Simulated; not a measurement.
Initial-state core-level shifts of the fermium ion Fm2+ when its valence configuration changes from [Rn] 5f12. Calculated with a radial shooting solver on a logarithmic mesh with Libxc functionals: Dirac Kohn-Sham, PBEsol, spin-unpolarised, spherical densities, finite nucleus; open shells fill j = l - 1/2 first; Fermi nuclear charge, rms radius 5.89 fm (estimated from 0.836 A^(1/3) + 0.57 fm). Shifts are changes of the shell-averaged eigenvalues in eV (positive: less bound); the change of the density at the nucleus, which sets a Mossbauer isomer shift, is in e/bohr^3, on a base of 1.216e+07.

valence                3d       4f       5s       6s  density at nucleus
5f11 6d1           -5.588   -5.616   -5.531   -3.712                +178
5f11 7s1           -7.412   -7.427   -7.351   -5.609                +655
5f10.5 6d1 7p0.5   -9.991  -10.021   -9.874   -7.055                +314
5f10 7s2          -15.597  -15.596  -15.369  -11.457               +1451
5f11.5 7p0.5       -4.136   -4.148   -4.120   -3.317                +119
5f11.5 6d0.5       -2.741   -2.757   -2.722   -1.856                 +86
5f10 7p2          -17.624  -17.629  -17.399  -13.480                +558
5f11 7p1           -8.469   -8.487   -8.412   -6.686                +251
5f9.5 6d0.5 7p2   -20.850  -20.846  -20.511  -15.354                +674

Run times: 10 timed runs behind this took 0.19 to 0.21 s of wall time each (median 0.2 s), on one thread (processor not recorded).
